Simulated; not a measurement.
A set of 12 reactions (ligand exchange), with CCSD(T)/CBS values in kJ/mol:

| reaction | ΔE |
| --- | --- |
| `[O]=[Mo](=[O])([OH])[F]` + H–F → `[O]=[Mo](=[O])([F])[F]` + H₂O | -18.5 |
| `N#C[SiH2]CF` + PH₃ → `N#C[SiH2]P` + `CF` | -42.2 |
| `F[SiH](Cl)[SiH2][SiH3]` + `CC[SeH]` → `CC[Se][SiH3]` + `F[SiH]([SiH3])Cl` | -52.2 |
| `C=[CH][AlH][OH]` + HI → `[OH][AlH][I]` + `C=C` | -154.1 |
| `C[O][GeH]([CH3])[SH]` + NH₃ → `[CH3][GeH]([NH2])[SH]` + CH₃OH | 33.9 |
| `CO[SiH2]P` + `N=C=O` → `O=C=NP` + `CO[SiH3]` | 35.9 |
| `[Cl][Ge][Cl]` + `CC(C)(C)O` → `CC(C)(C)[O][Ge][Cl]` + HCl | 23.8 |
| `CO[SiH2]S[SiH2]F` + `CN[SiH2]Cl` → `CN([SiH2]F)[SiH2]Cl` + `CO[SiH2]S` | -1.7 |
| `CS[SiH](O)S` + H₂S → `O[SiH](S)S` + CH₃SH | 4.2 |
| `N[Si@@H]1S[C@@H]1F` + H–F → `F[C@H]1S[Si@@H]1F` + NH₃ | -66.2 |
| `N#C[SiH](F)F` + `CN[SiH2]O` → `CN([SiH2]O)[SiH](F)F` + `C#N` | -57.1 |
| `[F][SbH][SiH3]` + `[SiH3]S` → `[SiH3][S][SbH][SiH3]` + H–F | -40.4 |

Isolated molecules relaxed with PBE0-D4/def2-TZVP; ΔE leaves out vibrations. CBS: MP2 limit from def2 TZ/QZ plus the TZ coupled-cluster correction, frozen cores. This one scheme is used for every species. Functionals use def2-TZVPP. B3LYP here is the variant with VWN-RPA as its local correlation; programs differ in this. def2 core potentials past Kr. For Ge, I, Mo, Sb, Se outer-core shells are correlated without core-valence functions, which leaves a few kJ/mol of doubt a bond. Scalar relativity is left out up to krypton. One conformer a species, not always the lowest.

Task: Give the mean, mean absolute and largest difference (level minus CCSD(T)/CBS, kJ/mol) for: PBE-D4, r2SCAN-D4, B3LYP-D4, ωB97X-V, ωB97M-V, r2SCAN, B3LYP, HF/def2-TZVPP, MP2/def2-TZVPP, CCSD(T)/def2-TZVPP, HF/def2-QZVPP, MP2/def2-QZVPP, SCS-MP2/def2-QZVPP, MP2/CBS(def2). (Estimate.)

Result: the program gave:
```csv
level,mean,mean absolute,largest
PBE-D4,4.5,5.9,12.6
r2SCAN-D4,2.6,5.0,14.4
B3LYP-D4,2.0,4.3,13.4
ωB97X-V,2.1,4.9,20.6
ωB97M-V,1.6,3.9,14.2
r2SCAN,2.8,5.6,17.1
B3LYP,3.5,9.1,30.5
HF/def2-TZVPP,-0.8,11.4,28.7
MP2/def2-TZVPP,-2.5,3.4,-13.9
CCSD(T)/def2-TZVPP,0.3,2.4,6.4
HF/def2-QZVPP,-0.8,12.2,33.3
MP2/def2-QZVPP,-2.6,3.5,-13.1
SCS-MP2/def2-QZVPP,-1.9,3.1,-11.5
MP2/CBS(def2),-2.8,4.0,-15.2
```

The largest T1 diagnostic in the set is 0.025, for `[O]=[Mo](=[O])([OH])[F]` (customary mark 0.02).

CCSD(T)/CBS is a level of theory with its own doubt, and the functionals carry their triple-zeta basis error, so these figures describe this set and don't rank the functionals.

Wall-clock times of runs on species here (2 to 16 atoms): PBE-D4/def2-TZVPP single point (45 runs), 0.2 to 11 s each on 2 to 4 threads, plus one NVIDIA H100 GPU for 5 of the runs; wB97X-V/def2-TZVPP single point (45 runs), 0.4 to 27 s each on 2 to 4 threads, plus one NVIDIA H100 GPU for 5 of the runs; CCSD(T)/def2-QZVPP single point (16 runs), 0.75 s to 2.7 min each on 2 to 4 threads, plus one NVIDIA H100 GPU for 3 of the runs; PBE0-D4/def2-TZVP vibrational analysis (35 runs), 0.8 s to 6.6 min each on 2 to 4 threads, plus one NVIDIA H100 GPU for 2 of the runs. They ran on various AMD EPYC, Arm Neoverse and Intel Xeon processors (where recorded). Some hosts and some GPUs were shared with other jobs. The program was a development build.
